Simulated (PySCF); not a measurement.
Molecule: SMILES Oc1cccnc1, C₅H₅NO.

Molfile (atoms numbered from 1):
```
C5H5NO
     RDKit          3D

 12 12  0  0  0  0  0  0  0  0999 V2000
    2.0711    0.5606   -0.3363 O   0  0  0  0  0  0  0  0  0  0  0  0
    0.8206    0.1165   -0.1113 C   0  0  0  0  0  0  0  0  0  0  0  0
   -0.2602    0.9483   -0.4118 C   0  0  0  0  0  0  0  0  0  0  0  0
   -1.5437    0.4729   -0.1726 C   0  0  0  0  0  0  0  0  0  0  0  0
   -1.7070   -0.8094    0.3554 C   0  0  0  0  0  0  0  0  0  0  0  0
   -0.6792   -1.6023    0.6418 N   0  0  0  0  0  0  0  0  0  0  0  0
    0.5473   -1.1531    0.4152 C   0  0  0  0  0  0  0  0  0  0  0  0
    2.7028   -0.1215   -0.0819 H   0  0  0  0  0  0  0  0  0  0  0  0
   -0.0746    1.9426   -0.8233 H   0  0  0  0  0  0  0  0  0  0  0  0
   -2.4149    1.0930   -0.3945 H   0  0  0  0  0  0  0  0  0  0  0  0
   -2.7079   -1.2076    0.5529 H   0  0  0  0  0  0  0  0  0  0  0  0
    1.3809   -1.8275    0.6598 H   0  0  0  0  0  0  0  0  0  0  0  0
  1  2  1  0
  2  3  1  0
  3  4  2  0
  4  5  1  0
  5  6  2  0
  6  7  1  0
  7  2  2  0
  1  8  1  0
  3  9  1  0
  4 10  1  0
  5 11  1  0
  7 12  1  0
M  END
```

Geometry PBE0-D3(BJ)/def2-SVP throughout; GIAO in PySCF 2.14, gas phase, one conformer, non-relativistic; equivalent atoms averaged; functional PBE0.

For orientation, pcSseg-2 gives these absolute shieldings σ: O1 225.2, C2 21.3, C5 32.9, C7 39.6, C3 54.9, N6 -106.1, H12 23.00, H10 23.95, H8 27.18 ppm.

A run gave: O1 226.5, C2 27.0, C5 37.4, C7 44.8, C3 58.9, N6 -101.3, H12 23.14, H10 24.11, H8 27.42 ppm (absolute shieldings σ).

Which basis set was used in that run?
A. pcSseg-0
B. STO-3G
C. pcSseg-1
D. aug-cc-pVDZ

## Answers

C. N6 tells them apart best: pcSseg-1 gives -101.3, pcSseg-0 gives -124.2, STO-3G gives 24.0, aug-cc-pVDZ gives -66.9 ppm.

Wall time of the runs with 12 atoms in the input: PBE0/STO-3G NMR shielding, 2.7 s; PBE0/pcSseg-0 NMR shielding, 4.4 s; PBE0/pcSseg-1 NMR shielding, 13 s; PBE0/aug-cc-pVDZ NMR shielding, 23 s; PBE0/pcSseg-2 NMR shielding, 36 s. They ran on one thread (processor not recorded). The times give a sense of scale, and aren't a controlled comparison.
